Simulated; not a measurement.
A set of 12 reactions (ligand exchange), with CCSD(T)/CBS values in kJ/mol:

| reaction | ΔE |
| --- | --- |
| `C[SiH](N)[AlH][Cl]` + CH₃OH → `C[O][AlH][Cl]` + `C[SiH2]N` | -146.9 |
| `[SiH3][SiH2][GeH2][GeH2][SiH2][GeH3]` + `[OH][Sn][F]` → `[F][Sn][O][SiH3]` + `[SiH3][GeH2][GeH2][SiH2][GeH3]` | -100.6 |
| `[AlH2][CH]1C=COC1` + `O[SiH2]S` → `[AlH2][O][SiH2]S` + `C1=COCC1` | -167.0 |
| `CB[CH](F)[AlH2]` + `N[SiH2]S` → `N[SiH2][S][AlH2]` + `CBCF` | -125.9 |
| `C=[CH][GaH2]` + HBr → `[GaH2][Br]` + `C=C` | -140.3 |
| `B[SiH2][SiH2]Cl` + `CO[SiH2]N` → `BN[SiH2]OC` + `[SiH3][SiH2]Cl` | -155.8 |
| `[SiH3][Ge]([Cl])([Cl])[Cl]` + `O[SiH](O)[SiH3]` → `O[SiH]([SiH3])O[SiH3]` + `[Cl][GeH]([Cl])[Cl]` | -71.4 |
| `[CH3][AlH][SnH2][OH]` + H–F → `[OH][SnH2][F]` + `[CH3][AlH2]` | -14.8 |
| `C=N[SiH2]Cl` + PH₃ → `P[SiH2]Cl` + `C=N` | 30.4 |
| `C[SiH2][TeH]` + H–F → `F[SiH2][TeH]` + CH₄ | -129.9 |
| `C[SiH2]OB[SiH3]` + `N=C=CN` → `N=C=CNB[SiH3]` + `C[SiH2]O` | -24.3 |
| `O[SiH]([SiH3])P` + `[OH][AlH2]` → `O[SiH]([SiH3])[O][AlH2]` + PH₃ | -103.6 |

Calculated with an electronic-structure code (gas phase, PBE0-D4/def2-TZVP geometries, no zero-point term in ΔE). CCSD(T)/CBS adds triple-zeta CCSD(T) − MP2 to the extrapolated MP2 energy (def2 sets, frozen cores). This one scheme is used for every species. Functionals use def2-TZVPP. B3LYP here is the variant with VWN-RPA as its local correlation; programs differ in this. def2 core potentials past Kr. For Br, Ga, Ge, Sn, Te outer-core shells are correlated without core-valence functions, which leaves a few kJ/mol of doubt a bond. Scalar relativity is left out up to krypton. One conformer a species, not always the lowest. Close contacts that the SMILES don't draw, and that count in the energies: Cl···B 2.28 Å in `B[SiH2][SiH2]Cl`.

Q: Give the mean, mean absolute and largest difference (level minus CCSD(T)/CBS, kJ/mol) for: PBE-D4, r2SCAN-D4, B3LYP-D4, ωB97M-V, B2PLYP, PBE, r2SCAN, MP2/def2-TZVPP, SCS-MP2/def2-TZVPP, CCSD/def2-TZVPP, MP2/def2-QZVPP, SCS-MP2/def2-QZVPP, MP2/CBS(def2), CCSD/CBS(def2). (Estimate.)

A: Computed: 
| level | mean | mean absolute | largest |
| --- | --- | --- | --- |
| PBE-D4 | 12.7 | 15.1 | 26.8 |
| r2SCAN-D4 | 1.3 | 5.8 | 11.7 |
| B3LYP-D4 | -2.4 | 4.1 | -8.4 |
| ωB97M-V | -1.1 | 4.0 | -10.3 |
| B2PLYP | -5.9 | 7.0 | -11.8 |
| PBE | 10.3 | 13.2 | 23.1 |
| r2SCAN | 0.7 | 5.8 | 11.2 |
| MP2/def2-TZVPP | -1.7 | 3.6 | -10.3 |
| SCS-MP2/def2-TZVPP | -6.5 | 7.9 | -15.3 |
| CCSD/def2-TZVPP | -4.0 | 5.1 | -8.9 |
| MP2/def2-QZVPP | -1.8 | 3.1 | -10.3 |
| SCS-MP2/def2-QZVPP | -6.6 | 7.9 | -14.9 |
| MP2/CBS(def2) | -1.1 | 3.1 | -9.2 |
| CCSD/CBS(def2) | -3.4 | 4.1 | -8.1 |

The largest T1 diagnostic in the set is 0.018, for `[OH][Sn][F]` (customary mark 0.02).

CCSD(T)/CBS is a level of theory with its own doubt, and the functionals carry their triple-zeta basis error, so these figures describe this set and don't rank the functionals.

Wall times of runs on species here (2 to 20 atoms): PBE-D4/def2-TZVPP single point (46 runs), 0.2 to 12 s each on 2 to 6 threads, plus one NVIDIA H100 GPU for 2 of the runs; r2SCAN-D4/def2-TZVPP single point (46 runs), 0.5 to 13 s each on 2 to 6 threads, plus one NVIDIA H100 GPU for 2 of the runs; CCSD(T)/def2-QZVPP single point (14 runs), 0.75 s to 6.2 min each on 2 to 4 threads, plus one NVIDIA H100 GPU for 5 of the runs; PBE0-D4/def2-TZVP vibrational analysis (35 runs), 1.2 s to 3.6 min each on 2 to 4 threads, plus one NVIDIA H100 GPU for 2 of the runs. They ran on various AMD EPYC, Arm Neoverse and Intel Xeon processors (where recorded). Some hosts and some GPUs were shared with other jobs. The program was a development build.
